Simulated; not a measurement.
Species: Hf4+. Configuration: [Kr] 4d10 4f14 5s1 5p6 5d1 (not the ground configuration).

Method: Dirac Kohn-Sham, revPBE, spin-unpolarised, spherical densities, finite nucleus; open shells are shared between the two j in proportion to 2j + 1; Fermi nuclear charge, rms radius 5.347 fm; computed with a radial shooting solver on a logarithmic mesh with Libxc functionals.

Energy parts (hartree):
| part | energy |
|---|---|
| total | -15090.5801 |
| kinetic | 16873.2603 |
| electron-nucleus | -37463.0129 |
| Hartree | 5807.7992 |
| exchange-correlation | -308.6267 |

Orbitals (lengths in bohr, moments of r in powers of bohr; r(max) is where P^2 peaks):
orbital,occ.,eigenvalue (hartree),r(max),<r^4>,small-component weight
1s1/2,2,-2397.040,0.01190,6.626e-07,7.33e-02
2s1/2,2,-411.0974,0.06826,0.0001002,1.65e-02
2p1/2,2,-392.7579,0.05092,0.00006068,1.66e-02
2p3/2,4,-348.9602,0.05754,0.00008642,1.51e-02
3s1/2,2,-94.95295,0.1924,0.003732,5.41e-03
3p1/2,2,-86.80929,0.1804,0.003310,5.35e-03
3p3/2,4,-77.42226,0.1940,0.004304,4.92e-03
3d3/2,4,-63.62281,0.1524,0.002954,4.80e-03
3d5/2,6,-61.57518,0.1562,0.003200,4.68e-03
4s1/2,2,-20.47006,0.4379,0.08938,1.76e-03
4p1/2,2,-17.13096,0.4384,0.09867,1.67e-03
4p3/2,4,-14.98581,0.4674,0.1287,1.51e-03
4d3/2,4,-9.49396,0.4661,0.1709,1.31e-03
4d5/2,6,-9.10106,0.4754,0.1861,1.27e-03
5s1/2,1,-4.08097,1.011,2.859,3.85e-04
5p1/2,2,-3.10910,1.088,4.319,3.18e-04
5p3/2,4,-2.79921,1.168,5.735,2.78e-04
4f5/2,6,-2.31958,0.4521,0.7315,8.55e-04
4f7/2,8,-2.25457,0.4573,0.7872,8.35e-04
5d3/2,0.4,-1.51053,1.467,19.53,1.57e-04
5d5/2,0.6,-1.47798,1.500,21.16,1.51e-04

The highest occupied level is 5d5/2 at -40.218 eV. The electron density at the nucleus is 1.209e+06 e/bohr^3. Summed over all electrons, <r^2> = 30.40 bohr^2, which gives a Langevin (diamagnetic) susceptibility term of -24.1 x 10^-6 cm^3/mol.

Cost: the calculation behind this took 0.15 s (wall time) on one thread of Arm Neoverse V2. The host was shared with other jobs.
